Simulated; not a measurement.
Results of a calculation; reference values are marked as such.
Te17+, configuration [Ar] 3d10 4s2 4p4 5p1 (not the ground configuration). Code: a radial shooting solver on a logarithmic mesh with Libxc functionals. Model: scalar-relativistic Kohn-Sham, r2SCAN, spin-polarised, spherical densities, finite nucleus; open shells are filled with parallel spins first (spin-orbit coupling, left out, can overturn this in heavy ions); meta-GGA in the generalised Kohn-Sham scheme; Fermi nuclear charge, rms radius 4.7423 fm.

Local quantities along the radius. ELF = 1/(1 + alpha^2) is the electron localisation function; alpha = (tau - tau_W)/tau_unif compares the Pauli kinetic energy density with that of the uniform gas (summed over spins). tau is taken from the large components.

```
   r/bohr * ELF (the largest magnitude, 0.999, reaches the edge; | marks zero)
 0.002148 |                                                      *
 0.002797 |                                                      *
 0.003642 |                                                      *
 0.004743 |                                                      *
 0.006176 |                                                      *
 0.008106 |                                                      *
  0.01056 |                                                      *
  0.01374 |                                                     *
   0.0179 |                                                   *
   0.0233 |                                            *
  0.03059 |                           *
  0.03983 |                 *
  0.05186 |                      *
  0.06753 |                                   *
  0.08864 |                                         *
   0.1154 |                                *
   0.1503 |                 *
   0.1957 |                       *
   0.2548 |                                        *
   0.3345 |                                        *
   0.4356 |                  *
   0.5672 |               *
   0.7385 |                                       *
   0.9616 |                  *
    1.262 |      *
    1.644 |                  *
     2.14 |     *
    2.787 *
```

On this mesh the ELF has minima near r = 0.040, 0.15, 0.50, 1.1 bohr, which separate the shells, and maxima near 0.089 (0.76), 0.29 (0.78), 0.74 (0.72), 1.6 (0.35).

Cost: the calculation behind this took 0.28 s on one thread of Intel Xeon Platinum 8259CL. The host was shared with other jobs, which can slow a run.
